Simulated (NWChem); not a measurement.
|  | SMILES | formula | geometry optimised at |
|---|---|---|---|
| A | C[SiH2]CN | C2H9NSi | PBE0/def2-SVP |
| B | CN(C)[SiH3] | C2H9NSi | PBE0/def2-SVP |
| C | C[C@@H](C#N)[SiH3] | C3H7NSi | B3LYP/6-31G* (spherical d) |
| D | CNC[SiH3] | C2H9NSi | PBE0/def2-SVP |

**Question.** Rank by dipole moment, lowest first, as NWChem gives it at LDA (Slater exchange, VWN5)/def2-TZVP. Flexible species stand in one conformer each, which need not be the lowest.

**Answer.** D (0.41 D), B (0.96 D), A (1.79 D), C (4.09 D)
